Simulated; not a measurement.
C2H7AlSi can be A, `C[SiH]1[CH2][AlH]1`, or B, `C=C[SiH2][AlH2]`.

Calculated with an electronic-structure code (gas phase, PBE0-D4/def2-TZVP geometries, no zero-point term in ΔE). CCSD(T)/CBS is the MP2 limit (def2-TZVPP, def2-QZVPP) plus CCSD(T) − MP2 in def2-TZVPP, frozen cores. Functionals use def2-TZVPP. Each species was taken in one conformer, which may not be the lowest.

**Question.** Which is lower in electronic energy at CCSD(T)/CBS, and by how much? (Estimate.)

**Answer.** Computed: A, by 2.2 kcal/mol.

**Question.** Give E(B) − E(A) in kcal/mol with CCSD/def2-TZVPP, r2SCAN-D4, PBE-D4, CCSD(T)/def2-SVP, B2PLYP, MP2/def2-TZVPP, CCSD(T)/def2-TZVPP. (Estimate.)

**Answer.** The program gave: CCSD/def2-TZVPP 0.7, r2SCAN-D4 6.2, PBE-D4 5.9, CCSD(T)/def2-SVP -2.9, B2PLYP 1.3, MP2/def2-TZVPP 5.0, CCSD(T)/def2-TZVPP 1.6. The order is the other way round with CCSD(T)/def2-SVP.

**Question.** Does the order hold for the free energy at 298.15 K (harmonic terms from PBE0-D4)? (Best estimate.)

**Answer.** The program gave: No: G(B) − G(A) = -1.8 kcal/mol, for one conformer each. Modes under 60 cm⁻¹, often nearly free rotors, make the harmonic entropy too high.

Largest T1 diagnostic: 0.012.

In def2-TZVPP, CCSD(T) changes the Hartree–Fock value by +9.4 kcal/mol (the triples alone add +0.9 kcal/mol) and MP2 changes it by +12.9 kcal/mol. At CCSD(T), def2-SVP lies −5.1 kcal/mol from the extrapolated value and def2-TZVPP −0.6 kcal/mol.

Wall times of runs on species here (11 atoms): PBE-D4/def2-TZVPP single point (2 runs), 2.9 to 4 s each; PBE0-D4/def2-TZVPP single point (2 runs), 3.2 to 4.3 s each; PBE0-D4/def2-TZVP relaxation (2 runs), 51 s to 2.1 min each; CCSD(T)/def2-TZVPP single point (2 runs), 4.6 to 7.4 min each. They ran on 2 threads of AMD EPYC 9B14 or Arm Neoverse V1. The hosts were shared, so the times are rough. The program was a development build.
